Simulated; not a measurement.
The numbers below are computed, except where a source is named.
Question: Ac III, 87 electrons, occupied as [Rn] 7s1 (the NIST ground configuration). Level of theory: Dirac Kohn-Sham, PBE, spin-unpolarised, spherical densities, point nucleus (a radial shooting solver on a logarithmic mesh with Libxc functionals).

Spin-orbit splittings of the eigenvalues, e(l+1/2) - e(l-1/2), with zeta = 2 splitting/(2l+1) and mean radii in bohr:

| shell | occ. | splitting (eV) | zeta (eV) | <r> j=l-1/2 | <r> j=l+1/2 |
|---|---|---|---|---|---|
| 2p | 6 | 3251 | 2168 | 0.04832 | 0.05815 |
| 3p | 6 | 742.5 | 495.0 | 0.1455 | 0.1632 |
| 3d | 10 | 153.1 | 61.23 | 0.1410 | 0.1463 |
| 4p | 6 | 190.2 | 126.8 | 0.3365 | 0.3724 |
| 4d | 10 | 35.24 | 14.09 | 0.3710 | 0.3819 |
| 4f | 14 | 8.875 | 2.536 | 0.3761 | 0.3817 |
| 5p | 6 | ? | ? | 0.7480 | 0.8280 |
| 5d | 10 | 6.173 | 2.469 | 0.9447 | 0.9742 |
| 6p | 6 | 6.912 | 4.608 | 1.790 | 2.008 |

Estimate the 5p splitting.

Answer: 42.65 eV (zeta = 28.43 eV).

The run behind this took 0.22 s on one thread (processor not recorded).
